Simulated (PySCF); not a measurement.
Excitations are Tamm–Dancoff values on a coarser integration grid. The basis has no diffuse functions, so Rydberg states are missing or too high.

Cartesian coordinates (Å):
```xyz
54

C     -5.7476     2.9794     0.3080
C     -5.2383     2.3914     1.4702
C     -4.1365     1.5365     1.3971
C     -3.5455     1.2692     0.1585
C     -4.0521     1.8543    -1.0046
C     -5.1534     2.7104    -0.9286
N     -2.4093     0.3959     0.0776
C     -2.6369    -0.9823    -0.0412
C     -3.9683    -1.4625    -0.0189
C     -4.2249    -2.8257    -0.0500
C     -3.1711    -3.7489    -0.0946
C     -1.8676    -3.2752    -0.1564
C     -1.5515    -1.8969    -0.1692
B     -0.1198    -1.3207    -0.2812
C      1.1943    -2.0403    -0.6678
C      1.2686    -3.3288    -1.2459
C      2.4724    -3.9545    -1.5403
C      3.6704    -3.2883    -1.2472
C      3.6537    -2.0061    -0.7176
C      2.4250    -1.3537    -0.4559
N      2.4427    -0.0276    -0.0014
C      3.7145     0.5938     0.2367
C      4.3896     1.2308    -0.8089
C      5.6240     1.8384    -0.5697
C      6.1820     1.8109     0.7124
C      5.5035     1.1737     1.7556
C      4.2693     0.5638     1.5185
C      1.2982     0.7573     0.1664
C      1.4181     2.1268     0.4695
C      0.2623     2.8906     0.6112
C     -1.0122     2.3460     0.4758
C     -1.1413     0.9720     0.1978
C      0.0144     0.1584     0.0324
H     -6.6090     3.6487     0.3666
H     -5.7004     2.5996     2.4379
H     -3.7247     1.0689     2.2934
H     -3.5742     1.6325    -1.9606
H     -5.5483     3.1688    -1.8381
H     -4.8019    -0.7657     0.0408
H     -5.2608    -3.1736    -0.0217
H     -3.3728    -4.8223    -0.0817
H     -1.0509    -3.9966    -0.1695
H      0.3399    -3.8417    -1.4950
H      2.4865    -4.9490    -1.9916
H      4.6312    -3.7683    -1.4506
H      4.5965    -1.4993    -0.5216
H      3.9380     1.2426    -1.8027
H      6.1517     2.3355    -1.3869
H      7.1473     2.2873     0.8985
H      5.9363     1.1512     2.7584
H      3.7241     0.0620     2.3200
H      2.3929     2.5950     0.5823
H      0.3589     3.9559     0.8367
H     -1.8870     2.9803     0.5966
```
Charge 0, multiplicity 1.

Estimate the S1 oscillator strength, HOMO, brightest of the four lowest singlets (TDA), S1–T1 gap (TDA) and S1 excitation (TDA) that CAM-B3LYP-D3(BJ)/def2-SVP // B3LYP-D3(BJ)/def2-SVP run with PySCF returns for this input.


| Quantity | Value |
|---|---|
| S1 oscillator strength | 0.395 |
| HOMO | -6.23 eV |
| brightest of the four lowest singlets (TDA) | 3.70 eV |
| S1–T1 gap (TDA) | 0.70 eV |
| S1 excitation (TDA) | 3.70 eV |
